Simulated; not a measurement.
`C#[C][Hf]([F])([F])[F]` and `C#[C][Hf]([OH])([F])[F]` differ in one atom or group.

PBE0-D4/def2-TZVP geometries, multiplicity 1. Each molecule was computed in one conformer, which needn't be the lowest.

Elements past krypton have def2 core potentials.

```csv
property,`C#[C][Hf]([F])([F])[F]`
HOMO energy (PBE0/def2-TZVPP) / eV,-8.74
size of the dipole moment (ωB97M-V/def2-TZVPP) / D,1.41
LUMO energy (B3LYP/def2-TZVPP) / eV,-1.92
zero-point energy (PBE0-D4/def2-TZVP) / kJ/mol,63.3
HOMO–LUMO gap (B3LYP/def2-TZVPP) / eV,6.57
LUMO energy (ωB97M-V/def2-TZVPP) / eV,0.41
```

Q: Give the same properties after the change, and the shifts. (Best estimate.)

A: Computed: 
```tsv
property	`C#[C][Hf]([OH])([F])[F]`	shift
HOMO energy (PBE0/def2-TZVPP) / eV	-8.33	0.41
size of the dipole moment (ωB97M-V/def2-TZVPP) / D	2.37	0.96
LUMO energy (B3LYP/def2-TZVPP) / eV	-1.48	0.44
zero-point energy (PBE0-D4/def2-TZVP) / kJ/mol	90.3	27.0
HOMO–LUMO gap (B3LYP/def2-TZVPP) / eV	6.60	0.03
LUMO energy (ωB97M-V/def2-TZVPP) / eV	0.83	0.42
```

The zero-point energy changes by 27.0 kJ/mol with +3 modes. Dipoles are sizes alone; their direction can turn.

B3LYP here is the variant with VWN-RPA as its local correlation; programs differ in this.

Positive LUMOs are unbound, so they and the gaps depend on the basis.

Wall times of runs on species here (7 to 8 atoms): PBE0-D4/def2-TZVPP single point (2 runs), 2.7 to 2.8 s each; B97M-V/def2-TZVPP single point (2 runs), 8 to 10 s each; PBE0-D4/def2-TZVP relaxation (2 runs), 23 to 40 s each; PBE0-D4/def2-TZVP vibrational analysis (2 runs), 1.7 to 1.8 min each. They ran on 4 threads of Arm Neoverse V1 or Arm Neoverse V2. The hosts were shared, and the program was a development build.
